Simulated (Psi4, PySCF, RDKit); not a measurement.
Relaxed torsion scan: SMILES CC(C)(C)[SiH2][SiH2]S. Scanned: dihedral Si5–Si6–S7–H21; all other coordinates were relaxed at GFN2-xTB. Points at φ and −φ are mirror images. Heavy atoms are numbered in the order of the SMILES CC(C)(C)[SiH2][SiH2]S, hydrogens after them in the order of the atoms that carry them; the mirror image has the same energies with the sign of each dihedral reversed.

Levels: MMFF94 // GFN2-xTB (RDKit); RKS-B3LYP/6-311+G** = PySCF with restricted B3LYP/6-311+G**, spherical d, density fitting // GFN2-xTB; PBE-D3(BJ)/def2-SVP // GFN2-xTB (Psi4).

Energies relative to the lowest point of each profile, in kcal/mol:

```tsv
φ / °	MMFF94	RKS-B3LYP/6-311+G**
-160	0.11	0.82
-140	0.33	1.14
-60	0.11	0.00
-40	0.27	0.11
0	0.69	0.86
40	0.27	0.11
60	0.11	0.00
80	0.18	0.42
100	0.37	1.03
120	0.45	1.32
140	0.33	1.14
180	0.00	0.68
```

Question: Estimate the PBE-D3(BJ)/def2-SVP values at these points.

Answer: -160: 1.09; -140: 1.42; -60: 0.00; -40: 0.05; 0: 0.79; 40: 0.05; 60: 0.00; 80: 0.50; 100: 1.21; 120: 1.58; 140: 1.42; 180: 0.95 (kcal/mol).

MMFF94 has few fitted parameters for silicon.
